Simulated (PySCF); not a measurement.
C2H4N, doublet, geometry from GFN2-xTB; PySCF with HF/6-31+G*, COSMO(n-hexane).

The PySCF input:
```python
from pyscf import gto, scf, solvent

mol = gto.Mole()
mol.atom = '''
    C     1.31107331   -0.14446495   -0.22062032
    N     0.11673440   -0.32910204   -0.26665945
    C    -1.07714417    0.24649273    0.28108434
    H     1.96541987    0.56075054    0.27643571
    H    -1.71218234    0.55703293   -0.54854454
    H    -1.59784854   -0.52934420    0.84227664
    H    -0.87610460    1.10310829    0.93366423
'''
mol.basis = '6-31+g*'
mol.spin = 1
mol.verbose = 4
mol.build()

mf = scf.UHF(mol)
mf = mf.PCM()
mf.with_solvent.method = 'COSMO'
mf.with_solvent.eps = 1.8819
mf.kernel()
```

It wrote (shortened):

```
PySCF version 2.14.0

[INPUT] verbose = 4
[INPUT] num. atoms = 7
[INPUT] num. electrons = 23
[INPUT] charge = 0
[INPUT] spin (= nelec alpha-beta = 2S) = 1
[INPUT] symmetry False subgroup None
[INPUT] Mole.unit = angstrom
[INPUT] Symbol           X                Y                Z      unit          X                Y                Z       unit  Magmom
[INPUT]  1 C      1.311073310000  -0.144464950000  -0.220620320000 AA    2.477569485127  -0.272999190099  -0.416911982314 Bohr   0.0
[INPUT]  2 N      0.116734400000  -0.329102040000  -0.266659450000 AA    0.220596045315  -0.621912722636  -0.503913329027 Bohr   0.0
[INPUT]  3 C     -1.077144170000   0.246492730000   0.281084340000 AA   -2.035507477972   0.465803751396   0.531172420504 Bohr   0.0
[INPUT]  4 H      1.965419870000   0.560750540000   0.276435710000 AA    3.714105274078   1.059664944802   0.522387782950 Bohr   0.0
[INPUT]  5 H     -1.712182340000   0.557032930000  -0.548544540000 AA   -3.235555697917   1.052639680064  -1.036598947726 Bohr   0.0
[INPUT]  6 H     -1.597848540000  -0.529344200000   0.842276640000 AA   -3.019496129136  -1.000315563627   1.591672170719 Bohr   0.0
[INPUT]  7 H     -0.876104600000   1.103108290000   0.933664230000 AA   -1.655597750472   2.084572553837   1.764369687003 Bohr   0.0

nuclear repulsion = 65.9158874857982
number of shells = 32
number of NR pGTOs = 109
number of NR cGTOs = 62
basis = 6-31+g*
ecp = {}

******** <class 'pyscf.solvent._attach_solvent.PCMUHF'> ********
method = PCMUHF
initial guess = minao
damping factor = 0
level_shift factor = 0
DIIS = <class 'pyscf.scf.diis.CDIIS'>
diis_start_cycle = 1
diis_space = 8
diis_damp = 0
SCF conv_tol = 1e-09
SCF conv_tol_grad = None
SCF max_cycles = 50
direct_scf = True
direct_scf_tol = 1e-13
number electrons alpha = 12  beta = 11
******** <class 'pyscf.solvent.pcm.PCM'> (In testing) ********

WARN: PCM is an experimental feature. It is still in testing.
Features and APIs may be changed in the future.

lebedev_order = 29 (302 grids per sphere)
eps = 1.8819
frozen = False
Set gradient conv threshold to 3.16228e-05
PCM E_diel = -8.31087777182075e-05
Solvent Energy = -8.31087777182075e-05
init E= -132.805035614943

PCM E_diel = -0.00272256322985064
Solvent Energy = -0.00272256322985064
cycle= 1 E= -132.375330359117  delta_E= 0.43  |g|= 0.232  |ddm|= 1.76
PCM E_diel = -0.00244824745657427
Solvent Energy = -0.00244824745657427
cycle= 2 E= -132.417222127144  delta_E= -0.0419  |g|= 0.0813  |ddm|= 0.385
PCM E_diel = -0.00250912848694933
Solvent Energy = -0.00250912848694933
cycle= 3 E= -132.422946663118  delta_E= -0.00572  |g|= 0.0356  |ddm|= 0.134
PCM E_diel = -0.00246636802455856
Solvent Energy = -0.00246636802455856
cycle= 4 E= -132.424607973393  delta_E= -0.00166  |g|= 0.0166  |ddm|= 0.088
PCM E_diel = -0.00248458285936637
Solvent Energy = -0.00248458285936637
cycle= 5 E= -132.425081273493  delta_E= -0.000473  |g|= 0.0116  |ddm|= 0.036
PCM E_diel = -0.00245904180653461
Solvent Energy = -0.00245904180653461
cycle= 6 E= -132.425505280435  delta_E= -0.000424  |g|= 0.00793  |ddm|= 0.0389
PCM E_diel = -0.00243634472185425
Solvent Energy = -0.00243634472185425
cycle= 7 E= -132.425824090292  delta_E= -0.000319  |g|= 0.00629  |ddm|= 0.0319
PCM E_diel = -0.00241942920558504
Solvent Energy = -0.00241942920558504
cycle= 8 E= -132.426062439893  delta_E= -0.000238  |g|= 0.00506  |ddm|= 0.0282
PCM E_diel = -0.00240427046224454
Solvent Energy = -0.00240427046224454
cycle= 9 E= -132.426266062539  delta_E= -0.000204  |g|= 0.004  |ddm|= 0.0289
PCM E_diel = -0.00239293619113078
Solvent Energy = -0.00239293619113078
cycle= 10 E= -132.426456560014  delta_E= -0.00019  |g|= 0.00258  |ddm|= 0.0368
PCM E_diel = -0.00237723049651531
Solvent Energy = -0.00237723049651531
cycle= 11 E= -132.426544407479  delta_E= -8.78e-05  |g|= 0.000923  |ddm|= 0.0342
PCM E_diel = -0.00237166738070255
Solvent Energy = -0.00237166738070255
cycle= 12 E= -132.426550863843  delta_E= -6.46e-06  |g|= 0.000271  |ddm|= 0.00944
PCM E_diel = -0.00237034408515813
Solvent Energy = -0.00237034408515813
cycle= 13 E= -132.426551137425  delta_E= -2.74e-07  |g|= 9.16e-05  |ddm|= 0.00187
PCM E_diel = -0.00237027854730906
Solvent Energy = -0.00237027854730906
cycle= 14 E= -132.426551151972  delta_E= -1.45e-08  |g|= 4.43e-05  |ddm|= 0.000328
PCM E_diel = -0.00237049897190941
Solvent Energy = -0.00237049897190941
cycle= 15 E= -132.42655115435  delta_E= -2.38e-09  |g|= 2.33e-05  |ddm|= 0.000159
PCM E_diel = -0.00237052050042012
Solvent Energy = -0.00237052050042012
cycle= 16 E= -132.426551155049  delta_E= -6.99e-10  |g|= 7.41e-06  |ddm|= 6.77e-05
PCM E_diel = -0.00237053737363151
Solvent Energy = -0.00237053737363151
Extra cycle  E= -132.426551155129  delta_E= -8.01e-11  |g|= 4.63e-06  |ddm|= 1.83e-05
converged SCF energy = -132.426551155129  <S^2> = 0.81300568  2S+1 = 2.0620433
```
